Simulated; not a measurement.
Calculated with an electronic-structure code (gas phase, PBE0-D4/def2-TZVP geometries, no zero-point term in ΔE). CBS: MP2 limit from def2 TZ/QZ plus the TZ coupled-cluster correction, frozen cores. This one scheme is used for every species. DFT in def2-TZVPP. HSE06 is defined as in plane-wave codes. One conformer a species, not always the lowest.

Consider the ligand exchange at the Al–N bond: `C[CH2][Al]([NH2])[NH2]` + H–F → `C[CH2][Al]([NH2])[F]` + NH₃.

```csv
level,ΔE (kJ/mol),difference from CCSD(T)/CBS
PBE0-D4,-104.1,0.8
r2SCANh-D4,-109.4,-4.5
PBE-QIDH,-105.9,-1.0
BLYP,-117.1,-12.2
r2SCANh,-110.5,-5.6
r2SCAN0,-109.4,-4.5
HSE06,-106.8,-1.9
CAM-B3LYP,-114.1,-9.2
RPA@PBE/def2-TZVPP,-106.2,-1.3
CCSD/def2-SVP,-117.4,-12.5
CCSD(T)/def2-SVP,-116.5,-11.6
CCSD/def2-TZVPP,-107.5,-2.6
HF/def2-QZVPP,-117.8,-12.9
MP2/def2-QZVPP,-104.6,0.3
MP2/CBS(def2),-103.9,1.0
CCSD/CBS(def2),-106.3,-1.4
CCSD(T)/CBS,-104.9,0
```

Largest T1 diagnostic among the species: 0.011.

In def2-TZVPP, CCSD(T) changes the Hartree–Fock value by +11.0 kJ/mol (the triples alone add +1.5 kJ/mol) and MP2 changes it by +12.0 kJ/mol. The D4 term adds +5.3 kJ/mol with B3LYP and +3.0 kJ/mol with PBE0; it sums over pairs of atoms, weighted by their polarisabilities, and B3LYP, whose exchange is more repulsive, gets the larger term.

B3LYP here is the variant with VWN-RPA as its local correlation; programs differ in this.

CCSD(T)/CBS has its own doubt, a few kJ/mol and more with outer-core shells, so smaller differences from it don't rank the levels.

Wall times of runs on species here (2 to 14 atoms): PBE0-D4/def2-TZVPP single point (4 runs), 0.15 to 2.7 s each; PBE0-D4/def2-TZVP vibrational analysis (4 runs), 1.2 s to 2.7 min each. They ran on 2 to 4 threads of AMD EPYC 7R13 or Arm Neoverse V2 (where recorded). Some hosts were shared, so the times are rough. The program was a development build.
